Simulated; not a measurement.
Reactions of ClGeH₅O₂Si, SMILES `[OH][Ge]([OH])([SiH3])[Cl]`.

Isolated molecules relaxed with PBE0-D4/def2-TZVP; ΔE leaves out vibrations. CBS: MP2 limit from def2 TZ/QZ plus the TZ coupled-cluster correction, frozen cores. This one scheme is used for every species. DFT in def2-TZVPP. For Ge outer-core shells are correlated without core-valence functions, which leaves a few kJ/mol of doubt a bond. Scalar relativity is left out up to krypton. Each species was taken in one conformer, which may not be the lowest.

| reaction | MP2/CBS(def2) (kJ/mol) | CCSD/CBS(def2) (kJ/mol) | r2SCAN-D4 (kJ/mol) |
| --- | --- | --- | --- |
| `[OH][Ge]([OH])([SiH3])[Cl]` + CH₃SH → `[SiH3]CS` + `[OH][GeH]([OH])[Cl]` | 22 | 26 | 29 |
| `[OH][Ge]([OH])([SiH3])[Cl]` + `N[SiH](N)Cl` → `N[SiH](Cl)N[SiH3]` + `[OH][GeH]([OH])[Cl]` | -37 | -34 | -27 |
| `[OH][Ge]([OH])([SiH3])[Cl]` + `O[Si](Cl)(Cl)Cl` → `[SiH3]O[Si](Cl)(Cl)Cl` + `[OH][GeH]([OH])[Cl]` | -89 | -89 | -78 |
| `[OH][Ge]([OH])([SiH3])[Cl]` + CH₃NH₂ → `CN[SiH3]` + `[OH][GeH]([OH])[Cl]` | -28 | -25 | -20 |
| `[OH][Ge]([OH])([SiH3])[Cl]` + `N#CO` → `N#CO[SiH3]` + `[OH][GeH]([OH])[Cl]` | -77 | -74 | -65 |
| `[OH][Ge]([OH])([SiH3])[Cl]` + H₂ → `[OH][GeH]([OH])[SiH3]` + HCl | 91 | 78 | 87 |
| `[OH][Ge]([OH])([SiH3])[Cl]` + `OB(S)Cl` → `[SiH3]OB(S)Cl` + `[OH][GeH]([OH])[Cl]` | -68 | -66 | -57 |

**Question.** Give the CCSD(T)/CBS values in the same order. (Best estimate.)

**Answer.** Computed: 26, -33, -85, -23, -70, 81, -63 kJ/mol.

Largest T1 diagnostic: 0.014, for `N#CO`.

Wall times of runs on species here (2 to 12 atoms): PBE0-D4/def2-TZVPP single point (17 runs), 0.05 to 6 s each on 2 to 4 threads, plus one NVIDIA H100 GPU for one of the runs; PBE0-D4/def2-TZVP vibrational analysis (15 runs), 0.15 s to 3.6 min each on 2 to 4 threads. They ran on various AMD EPYC, Arm Neoverse and Intel Xeon processors (where recorded). Some hosts and some GPUs were shared, and the program was a development build.
